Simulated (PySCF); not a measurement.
PySCF job for Al(Cl)(GeH3)(Me) (CH6AlClGe), SMILES [CH3][Al]([Cl])[GeH3], HF/def2-TZVP. The structure is a stationary point at B3LYP-D3(BJ)/def2-SVP. The structure was generated by enumeration; whether it is a known compound was not checked.

```python
import numpy as np
from pyscf import gto, scf, dft, lo
from pyscf.data import radii
from pyscf.prop.polarizability import rks as pol

mol = gto.M(
    atom='''
    Al   -0.05437794    0.46953709   -0.72228189
    Cl    1.87484396    0.13268812   -1.54608172
    Ge   -0.53232793   -0.66121479    1.42463135
    H    -0.43154046   -2.19963430    1.29494194
    H     0.47003079   -0.24514644    2.52708788
    H    -1.94963813   -0.34573483    1.96002921
    C    -1.27429690    1.64768780   -1.68388121
    H    -2.30915266    1.26604967   -1.66482494
    H    -0.97162644    1.79775995   -2.73231244
    H    -1.29323221    2.63977202   -1.19678396
    ''',
    basis='def2-TZVP',
    charge=0,
    spin=0,
    max_memory=1600,
    verbose=4,
)
mf = scf.RHF(mol).density_fit(auxbasis='def2-universal-jkfit')
mf.conv_tol = 1e-10
mf.max_cycle = 100
mf.kernel()
mf.analyze()

# [left out here: the lines that compute and print the populations, bond orders and multipoles]
```

Output:

```
PySCF version 2.14.0

[INPUT] verbose = 4
[INPUT] num. atoms = 10
[INPUT] num. electrons = 74
[INPUT] charge = 0
[INPUT] spin (= nelec alpha-beta = 2S) = 0
[INPUT] symmetry False subgroup None
[INPUT] Mole.unit = angstrom
[INPUT] Symbol           X                Y                Z      unit          X                Y                Z       unit  Magmom
[INPUT]  1 Al    -0.054377940000   0.469537090000  -0.722281890000 AA   -0.102759413818   0.887296505425  -1.364914956833 Bohr   0.0
[INPUT]  2 Cl     1.874843960000   0.132688120000  -1.546081720000 AA    3.542941610695   0.250744206783  -2.921671016996 Bohr   0.0
[INPUT]  3 Ge    -0.532327930000  -0.661214790000   1.424631350000 AA   -1.005953996157  -1.249514862612   2.692163079969 Bohr   0.0
[INPUT]  4 H     -0.431540460000  -2.199634300000   1.294941940000 AA   -0.815493281069  -4.156706401199   2.447085613813 Bohr   0.0
[INPUT]  5 H      0.470030790000  -0.245146440000   2.527087880000 AA    0.888229463213  -0.463259632012   4.775503985908 Bohr   0.0
[INPUT]  6 H     -1.949638130000  -0.345734830000   1.960029210000 AA   -3.684282107709  -0.653344140423   3.703918403048 Bohr   0.0
[INPUT]  7 C     -1.274296900000   1.647687800000  -1.683881210000 AA   -2.408072142382   3.113678680787  -3.182074313201 Bohr   0.0
[INPUT]  8 H     -2.309152660000   1.266049670000  -1.664824940000 AA   -4.363666107211   2.392487136396  -3.146063181945 Bohr   0.0
[INPUT]  9 H     -0.971626440000   1.797759950000  -2.732312440000 AA   -1.836107866986   3.397273943212  -5.163322198342 Bohr   0.0
[INPUT] 10 H     -1.293232210000   2.639772020000  -1.196783960000 AA   -2.443854692366   4.988446149090  -2.261593914672 Bohr   0.0

nuclear repulsion = 364.664938507982
number of shells = 77
number of NR pGTOs = 320
number of NR cGTOs = 189
basis = def2-TZVP
ecp = {}


******** <class 'pyscf.df.df_jk.DFRHF'> ********
method = DFRHF
initial guess = minao
damping factor = 0
level_shift factor = 0
DIIS = <class 'pyscf.scf.diis.CDIIS'>
diis_start_cycle = 1
diis_space = 8
diis_damp = 0
SCF conv_tol = 1e-10
SCF conv_tol_grad = None
SCF max_cycles = 100
direct_scf = False
Set gradient conv threshold to 1e-05
Initial guess from minao.
******** <class 'pyscf.df.df.DF'> ********
auxbasis = def2-universal-jkfit
init E= -2817.55837111602
  HOMO = -0.249338555634239  LUMO = 0.0129406119575336  gap/eV = 7.13698
cycle= 1 E= -2818.20295424493  delta_E= -0.645  |g|= 0.439  |ddm|= 2.23
  HOMO = -0.385814440632458  LUMO = 0.018322082968826  gap/eV = 10.99711
cycle= 2 E= -2818.25450670307  delta_E= -0.0516  |g|= 0.257  |ddm|= 0.549
  HOMO = -0.370237305480387  LUMO = 0.0397502601286952  gap/eV = 11.15633
cycle= 3 E= -2818.26283602846  delta_E= -0.00833  |g|= 0.0507  |ddm|= 0.162
  HOMO = -0.368641507058154  LUMO = 0.0454786399407787  gap/eV = 11.26878
cycle= 4 E= -2818.26394784099  delta_E= -0.00111  |g|= 0.0152  |ddm|= 0.0888
  HOMO = -0.371295193557895  LUMO = 0.0438736862502864  gap/eV = 11.29732
cycle= 5 E= -2818.2640253503  delta_E= -7.75e-05  |g|= 0.0033  |ddm|= 0.0193
  HOMO = -0.371807939589988  LUMO = 0.0437931084819319  gap/eV = 11.30908
cycle= 6 E= -2818.26403119581  delta_E= -5.85e-06  |g|= 0.000829  |ddm|= 0.00647
  HOMO = -0.371872054169533  LUMO = 0.0437728910956103  gap/eV = 11.31028
cycle= 7 E= -2818.26403170641  delta_E= -5.11e-07  |g|= 0.000186  |ddm|= 0.00222
  HOMO = -0.371873914808148  LUMO = 0.0437892846409973  gap/eV = 11.31077
cycle= 8 E= -2818.26403173532  delta_E= -2.89e-08  |g|= 5e-05  |ddm|= 0.000557
  HOMO = -0.371878788623864  LUMO = 0.0437857628547604  gap/eV = 11.31081
cycle= 9 E= -2818.26403173674  delta_E= -1.42e-09  |g|= 1.57e-05  |ddm|= 9.36e-05
  HOMO = -0.371877244270863  LUMO = 0.0437863574969484  gap/eV = 11.31078
cycle= 10 E= -2818.2640317369  delta_E= -1.66e-10  |g|= 4.02e-06  |ddm|= 3.16e-05
  HOMO = -0.371877588128839  LUMO = 0.0437861246070739  gap/eV = 11.31079
cycle= 11 E= -2818.26403173692  delta_E= -1.36e-11  |g|= 1.27e-06  |ddm|= 9.14e-06
  HOMO = -0.371877591650868  LUMO = 0.0437860697276236  gap/eV = 11.31078
Extra cycle  E= -2818.26403173692  delta_E= 1.82e-12  |g|= 5.4e-07  |ddm|= 2.41e-06
converged SCF energy = -2818.26403173692
**** SCF Summaries ****
Total Energy =                       -2818.264031736915967
Nuclear Repulsion Energy =             364.664938507981788
One-electron Energy =                -4650.896459493143084
Two-electron Energy =                 1467.967489248245329
Two-electron Coulomb Energy =         1598.611579424353749
DFT Exchange-Correlation Energy =     -130.644090176108421
HOMO-LUMO gap [eV] =                    11.310784344256707
**** MO energy ****
MO #1   energy= -405.218732023912  occ= 2
MO #2   energy= -104.810877672841  occ= 2
MO #3   energy= -58.5037410051573  occ= 2
MO #4   energy= -52.1283261817181  occ= 2
MO #5   energy= -46.2157637370706  occ= 2
MO #6   energy= -46.2156840238616  occ= 2
MO #7   energy= -46.2156784258645  occ= 2
MO #8   energy= -11.2106734748075  occ= 2
[...]
pop of  0 Al 4pz          0.00807
pop of  0 Al 5px          0.00111
pop of  0 Al 5py          0.00075
pop of  0 Al 5pz          0.00172
pop of  0 Al 6px          0.00018
pop of  0 Al 6py          0.00008
pop of  0 Al 6pz          0.00007
pop of  0 Al 3dxy         0.00735
pop of  0 Al 3dyz         0.00532
pop of  0 Al 3dz^2        0.00675
pop of  0 Al 3dxz         0.00631
pop of  0 Al 3dx2-y2      0.00485
pop of  0 Al 4dxy         0.00075
pop of  0 Al 4dyz         0.00085
pop of  0 Al 4dz^2        0.00104
pop of  0 Al 4dxz         0.00172
pop of  0 Al 4dx2-y2      0.00127
pop of  0 Al 4f-3         0.00069
pop of  0 Al 4f-2         0.00056
pop of  0 Al 4f-1         0.00041
pop of  0 Al 4f+0         0.00046
pop of  0 Al 4f+1         0.00078
pop of  0 Al 4f+2         0.00055
pop of  0 Al 4f+3         0.00062
pop of  1 Cl 1s           2.00000
pop of  1 Cl 2s           1.99995
pop of  1 Cl 3s           1.82323
pop of  1 Cl 4s           0.00037
pop of  1 Cl 5s           0.00010
pop of  1 Cl 2px          1.99999
pop of  1 Cl 2py          1.99999
pop of  1 Cl 2pz          1.99999
pop of  1 Cl 3px          1.74385
pop of  1 Cl 3py          1.90429
pop of  1 Cl 3pz          1.89230
pop of  1 Cl 4px          0.00058
pop of  1 Cl 4py          0.00131
pop of  1 Cl 4pz          0.00234
pop of  1 Cl 5px          0.00069
pop of  1 Cl 5py          0.00026
pop of  1 Cl 5pz          0.00032
pop of  1 Cl 6px          0.00016
pop of  1 Cl 6py          0.00008
pop of  1 Cl 6pz          0.00015
pop of  1 Cl 3dxy         0.00304
pop of  1 Cl 3dyz         0.00082
pop of  1 Cl 3dz^2        0.00200
pop of  1 Cl 3dxz         0.00538
pop of  1 Cl 3dx2-y2      0.00598
pop of  1 Cl 4dxy         0.00029
pop of  1 Cl 4dyz         0.00007
pop of  1 Cl 4dz^2        0.00020
pop of  1 Cl 4dxz         0.00046
pop of  1 Cl 4dx2-y2      0.00036
pop of  1 Cl 4f-3         0.00016
pop of  1 Cl 4f-2         0.00012
pop of  1 Cl 4f-1         0.00001
pop of  1 Cl 4f+0         0.00015
pop of  1 Cl 4f+1         0.00016
pop of  1 Cl 4f+2         0.00028
pop of  1 Cl 4f+3         0.00025
pop of  2 Ge 1s           1.99998
pop of  2 Ge 2s           1.99980
pop of  2 Ge 3s           1.99922
pop of  2 Ge 4s           1.11056
pop of  2 Ge 5s           0.00083
pop of  2 Ge 6s           0.00156
pop of  2 Ge 2px          1.99997
pop of  2 Ge 2py          1.99997
pop of  2 Ge 2pz          1.99997
pop of  2 Ge 3px          1.99986
pop of  2 Ge 3py          1.99986
pop of  2 Ge 3pz          1.99986
pop of  2 Ge 4px          0.83413
pop of  2 Ge 4py          0.87824
pop of  2 Ge 4pz          0.96885
pop of  2 Ge 5px          0.00501
pop of  2 Ge 5py          0.00435
pop of  2 Ge 5pz          0.00417
pop of  2 Ge 6px          0.00030
pop of  2 Ge 6py          0.00032
pop of  2 Ge 6pz          0.00049
pop of  2 Ge 3dxy         1.99992
pop of  2 Ge 3dyz         1.99990
pop of  2 Ge 3dz^2        1.99983
pop of  2 Ge 3dxz         1.99974
pop of  2 Ge 3dx2-y2      1.99968
pop of  2 Ge 4dxy         0.00200
pop of  2 Ge 4dyz         0.00331
pop of  2 Ge 4dz^2        0.00352
pop of  2 Ge 4dxz         0.00359
pop of  2 Ge 4dx2-y2      0.00581
pop of  2 Ge 5dxy         0.00125
pop of  2 Ge 5dyz         0.00275
pop of  2 Ge 5dz^2        0.00241
pop of  2 Ge 5dxz         0.00109
pop of  2 Ge 5dx2-y2      0.00189
pop of  2 Ge 6dxy         0.00011
pop of  2 Ge 6dyz         0.00027
pop of  2 Ge 6dz^2        0.00040
pop of  2 Ge 6dxz         0.00076
pop of  2 Ge 6dx2-y2      0.00039
pop of  2 Ge 4f-3         0.00043
pop of  2 Ge 4f-2         0.00005
pop of  2 Ge 4f-1         0.00057
pop of  2 Ge 4f+0         0.00022
pop of  2 Ge 4f+1         0.00031
pop of  2 Ge 4f+2         0.00056
pop of  2 Ge 4f+3         0.00012
pop of  3 H 1s            1.08618
pop of  3 H 2s            0.00217
pop of  3 H 3s            0.00059
pop of  3 H 2px           0.00004
pop of  3 H 2py           0.00274
pop of  3 H 2pz           0.00002
pop of  4 H 1s            1.08606
pop of  4 H 2s            0.00218
pop of  4 H 3s            0.00059
pop of  4 H 2px           0.00114
pop of  4 H 2py           0.00018
pop of  4 H 2pz           0.00149
pop of  5 H 1s            1.09474
pop of  5 H 2s            0.00203
pop of  5 H 3s            0.00069
pop of  5 H 2px           0.00235
pop of  5 H 2py           0.00011
pop of  5 H 2pz           0.00042
pop of  6 C 1s            1.99999
pop of  6 C 2s            1.08554
pop of  6 C 3s            0.00107
pop of  6 C 4s            0.00416
pop of  6 C 5s            0.00031
pop of  6 C 2px           1.18305
pop of  6 C 2py           1.18257
pop of  6 C 2pz           1.15283
pop of  6 C 3px           0.00155
pop of  6 C 3py           0.00151
pop of  6 C 3pz           0.00188
pop of  6 C 4px           0.00068
pop of  6 C 4py           0.00047
pop of  6 C 4pz           0.00054
pop of  6 C 3dxy          0.00119
pop of  6 C 3dyz          0.00143
pop of  6 C 3dz^2         0.00137
pop of  6 C 3dxz          0.00123
pop of  6 C 3dx2-y2       0.00081
pop of  6 C 4dxy          0.00012
pop of  6 C 4dyz          0.00022
pop of  6 C 4dz^2         0.00059
pop of  6 C 4dxz          0.00012
pop of  6 C 4dx2-y2       0.00060
pop of  6 C 4f-3          0.00060
pop of  6 C 4f-2          0.00012
pop of  6 C 4f-1          0.00006
pop of  6 C 4f+0          0.00064
pop of  6 C 4f+1          0.00046
pop of  6 C 4f+2          0.00016
pop of  6 C 4f+3          0.00010
pop of  7 H 1s            0.88351
pop of  7 H 2s            0.00350
pop of  7 H 3s            0.00155
pop of  7 H 2px           0.00104
pop of  7 H 2py           0.00018
pop of  7 H 2pz           0.00003
pop of  8 H 1s            0.87983
pop of  8 H 2s            0.00438
pop of  8 H 3s            0.00167
pop of  8 H 2px           0.00012
pop of  8 H 2py           0.00008
pop of  8 H 2pz           0.00100
pop of  9 H 1s            0.88169
pop of  9 H 2s            0.00341
pop of  9 H 3s            0.00150
pop of  9 H 2px           0.00009
pop of  9 H 2py           0.00097
pop of  9 H 2pz           0.00020
 [note: PySCF takes these on meta-Lowdin orbitals]
 ** Mulliken atomic charges  **
charge of    0Al =      0.80234
charge of    1Cl =     -0.38970
charge of    2Ge =      0.16179
charge of    3H =     -0.09175
charge of    4H =     -0.09164
charge of    5H =     -0.10034
charge of    6C =     -0.62597
charge of    7H =      0.11019
charge of    8H =      0.11293
charge of    9H =      0.11215
Dipole moment(X, Y, Z, Debye): -1.68827,  0.82408, -0.13740
Mulliken charges [ 0.7991 -0.349  -0.1718 -0.0177 -0.0176 -0.0177 -0.6168  0.1284  0.1378
  0.1254] spin [0. 0. 0. 0. 0. 0. 0. 0. 0. 0.]
lowdin charges [-0.1889  0.2314  0.2607 -0.0679 -0.0679 -0.0712 -0.4905  0.1298  0.1311
  0.1335] spin [0. 0. 0. 0. 0. 0. 0. 0. 0. 0.]
meta_lowdin charges [ 0.8023 -0.3897  0.1618 -0.0917 -0.0916 -0.1003 -0.626   0.1102  0.1129
  0.1121] spin [0. 0. 0. 0. 0. 0. 0. 0. 0. 0.]
IAO charges [ 0.9383 -0.4105  0.2098 -0.1192 -0.1191 -0.1288 -0.7878  0.1373  0.1408
  0.139 ] spin [0. 0. 0. 0. 0. 0. 0. 0. 0. 0.]
bond order Al1-Cl2: Mayer 1.071, Wiberg (Lowdin) 1.909
bond order Al1-Ge3: Mayer 0.911, Wiberg (Lowdin) 1.128
bond order Ge3-H4: Mayer 0.972, Wiberg (Lowdin) 0.945
bond order Ge3-H5: Mayer 0.972, Wiberg (Lowdin) 0.945
bond order Ge3-H6: Mayer 0.974, Wiberg (Lowdin) 0.947
bond order Al1-C7: Mayer 0.976, Wiberg (Lowdin) 1.186
bond order Al1-H8: Mayer 0.020, Wiberg (Lowdin) 0.111
bond order C7-H8: Mayer 0.949, Wiberg (Lowdin) 0.894
bond order Al1-H9: Mayer 0.012, Wiberg (Lowdin) 0.107
bond order C7-H9: Mayer 0.951, Wiberg (Lowdin) 0.895
bond order Al1-H10: Mayer 0.027, Wiberg (Lowdin) 0.117
bond order C7-H10: Mayer 0.945, Wiberg (Lowdin) 0.888
dipole / D [-1.6883  0.8241 -0.1374] traceless quadrupole (Buckingham) / D A [[-3.1662  1.2316  5.9204]
 [ 1.2316  5.1006  3.5983]
 [ 5.9204  3.5983 -1.9344]]
ESP charges [ 0.8256 -0.3672 -0.0993 -0.0354 -0.0349 -0.0404 -0.6108  0.1171  0.1221
  0.1232]
Isotropic polarizability 79.1489081584
Polarizability anisotropy 9.48274847793
 [note: PySCF takes this from the diagonal elements only, so it depends on the axes; the off-diagonal elements here (xy -3.55, xz -4.91, yz -10.02 bohr^3) make the true anisotropy much larger]
```

The run converged.

Cost: around 27 core-seconds (rough).
